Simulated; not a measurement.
Mulliken charges of `C[C](=O)[GaH2]` from B3LYP/def2-TZVPP (PBE0-D4/def2-TZVP geometry).

| atom | x (Å) | y (Å) | z (Å) | charge (e) |
| --- | --- | --- | --- | --- |
| C1 | 0.400 | 1.281 | -0.592 | -0.191 |
| C2 | 0.106 | -0.169 | -0.403 | 0.139 |
| O3 | 0.267 | -0.990 | -1.290 | -0.291 |
| Ga4 | -0.567 | -1.318 | 1.082 | 0.177 |
| H5 | 1.140 | 1.597 | 0.150 | 0.092 |
| H6 | 0.766 | 1.482 | -1.601 | 0.093 |
| H7 | -0.508 | 1.859 | -0.395 | 0.092 |
| H8 | 0.490 | -2.080 | 1.948 | -0.056 |
| H9 | -2.094 | -1.662 | 1.101 | -0.056 |

By hand: the dipole of these point charges (1 e Å = 4.8032 D).

Σ q r = (-0.021, 0.452, 0.282) e Å, of length 0.533 e Å = 2.56 D.

How does the dipole of the full density compare? (Estimate.)

The program gave: (-0.014, 0.486, 0.281) e Å, 2.70 D; the point charges give 0.95 times that, at 2° from its direction.

Point charges leave out the atoms' own dipoles, such as those of lone pairs, and Mulliken's split depends on the basis, so the close match here is no proof of good charges.

B3LYP here is the variant with VWN-RPA as its local correlation; programs differ in this.

Wall-clock times of runs on this molecule (9 atoms): PBE0-D4/def2-TZVPP single point, 3.8 s; PBE0-D4/def2-TZVP relaxation, 1.7 min; PBE0-D4/def2-TZVP vibrational analysis, 2.6 min. They ran on 2 threads of Arm Neoverse V2. The hosts were shared with other jobs. The program was a development build.
